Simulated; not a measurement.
Fm+, configuration [Rn] 5f12 7s1. Method: Dirac Kohn-Sham, PBE, spin-unpolarised, spherical densities, finite nucleus; open shells fill j = l - 1/2 first; Fermi nuclear charge, rms radius 5.89 fm (estimated from 0.836 A^(1/3) + 0.57 fm); computed with a radial shooting solver on a logarithmic mesh with Libxc functionals.

Unscreened Slater integrals over Kohn-Sham orbitals (eV). Large and small components are both included.

integral           value
F0(7s1/2,7s1/2)   7.0048
F0(7s1/2,5f7/2)   8.8747
G3(7s1/2,5f7/2)  0.51079
F0(7s1/2,5f5/2)   8.9039
G3(7s1/2,5f5/2)  0.46499
F0(7s1/2,6p3/2)   8.5556
G1(7s1/2,6p3/2)   1.1307
F0(5f7/2,5f7/2)   21.882
F2(5f7/2,5f7/2)   10.634
F4(5f7/2,5f7/2)   6.8855
F6(5f7/2,5f7/2)   5.0374
F0(5f7/2,5f5/2)   22.297
F2(5f7/2,5f5/2)   10.861
F4(5f7/2,5f5/2)   7.0413
G2(5f7/2,5f5/2)   10.842
G4(5f7/2,5f5/2)   7.0316
G6(5f7/2,5f5/2)   5.1482
F0(5f7/2,6p3/2)   16.626
F2(5f7/2,6p3/2)   6.9874
G2(5f7/2,6p3/2)   4.4506
G4(5f7/2,6p3/2)   3.2636
F0(5f5/2,5f5/2)   22.732
F2(5f5/2,5f5/2)   11.111
F4(5f5/2,5f5/2)   7.2154
F0(5f5/2,6p3/2)   16.798
F2(5f5/2,6p3/2)   6.9172
G2(5f5/2,6p3/2)   4.2253
G4(5f5/2,6p3/2)   3.1269
F0(6p3/2,6p3/2)   14.521
F2(6p3/2,6p3/2)   7.8866

Time and hardware: the run behind this needed 0.26 s of wall time on one thread (processor not recorded).
